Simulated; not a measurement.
Reaction (ligand exchange at the Al–C bond): `[OH][AlH][C]#CS` + `FBS` → `[OH][AlH][S]BF` + `C#CS`

Program: an electronic-structure code. Geometries: PBE0-D4/def2-TZVP. ΔE: electronic, gas phase. CCSD(T)/CBS adds triple-zeta CCSD(T) − MP2 to the extrapolated MP2 energy (def2 sets, frozen cores). This one scheme is used for every species. Functionals use def2-TZVPP. B3LYP here is the variant with VWN-RPA as its local correlation; programs differ in this. One conformer a species, not always the lowest. Close contacts that the SMILES don't draw, and that count in the energies: F···Al 2.04 Å in `[OH][AlH][S]BF`.

Is it downhill or uphill in electronic energy at CCSD(T)/CBS, and by how much? (Best estimate.)

The program gave: Downhill: ΔE = -55.8 kJ/mol.

What do these levels give: revPBE-D4, ωB97M-V, PBE-QIDH, PBE, r2SCAN, B3LYP, CAM-B3LYP, HF/def2-SVP, MP2/def2-SVP, MP2/def2-TZVPP, CCSD/def2-TZVPP, HF/def2-QZVPP? (Estimate.)

The calculation gave: revPBE-D4 -44.6, ωB97M-V -54.9, PBE-QIDH -53.4, PBE -44.6, r2SCAN -50.0, B3LYP -37.7, CAM-B3LYP -44.1, HF/def2-SVP -37.8, MP2/def2-SVP -57.4, MP2/def2-TZVPP -54.1, CCSD/def2-TZVPP -48.3, HF/def2-QZVPP -34.6 kJ/mol.

Largest T1 diagnostic among the species: 0.014.

In def2-TZVPP, CCSD(T) changes the Hartree–Fock value by −16.8 kJ/mol (the triples alone add −2.1 kJ/mol) and MP2 changes it by −20.5 kJ/mol. From PBE to PBE0 (25 % exact exchange), in def2-TZVPP and without D4, ΔE moves by −3.9 kJ/mol. Leaving LDA and LC-ωPBE aside and taking each functional with its dispersion term where it has one, the values, not all of them listed here, spread over 16.7 kJ/mol, from ωB97M-V to BLYP-D4. LDA lies −13.3 kJ/mol from PBE without D4.

Wall times of runs on species here (5 to 8 atoms): BLYP-D4/def2-TZVPP single point (4 runs), 0.55 to 3.5 s each; PBE0-D4/def2-TZVPP single point (4 runs), 0.65 to 4.5 s each; PBE0-D4/def2-TZVP relaxation (4 runs), 3.8 to 62 s each; CCSD(T)/def2-QZVPP single point (2 runs), 2.2 to 3.1 min each. They ran on 2 threads of Arm Neoverse V1 (where recorded). Some hosts were shared, so the times are rough. The program was a development build.
